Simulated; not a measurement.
Coulomb parameter of the 5f shell of the plutonium ion Pu+ in the model configuration [Rn] 5f4 6d2 7s1, as a second difference U = [E(n + 0.5) + E(n - 0.5) - 2 E(n)] / (0.5)^2 with all orbitals relaxed. "Bare": the charge of the atom changes with n. "Screened": the 6d shell takes up the change at fixed total charge, which measures U(5f,5f) + U(6d,6d) - 2 U(5f,6d). Method: scalar-relativistic Kohn-Sham, LDA (Slater exchange, Perdew-Wang correlation), spin-unpolarised, spherical densities, finite nucleus; Fermi nuclear charge, rms radius 5.8948 fm; computed with a radial shooting solver on a logarithmic mesh with Libxc functionals.

case                  configuration  E - E(n) (eV)
start              [Rn] 5f4 6d2 7s1          0.000
bare +0.5        [Rn] 5f4.5 6d2 7s1         -6.167
bare -0.5        [Rn] 5f3.5 6d2 7s1          9.171
screened +0.5  [Rn] 5f4.5 6d1.5 7s1         -2.702
screened -0.5  [Rn] 5f3.5 6d2.5 7s1          3.364

U(bare) = 12.014 eV, U(screened by 6d) = 2.647 eV, against the Slater integral F0(5f,5f) = 19.572 eV with frozen orbitals.

Cost: 5 timed runs behind this took 0.23 to 0.24 s of wall time each (median 0.23 s), on one thread (processor not recorded).
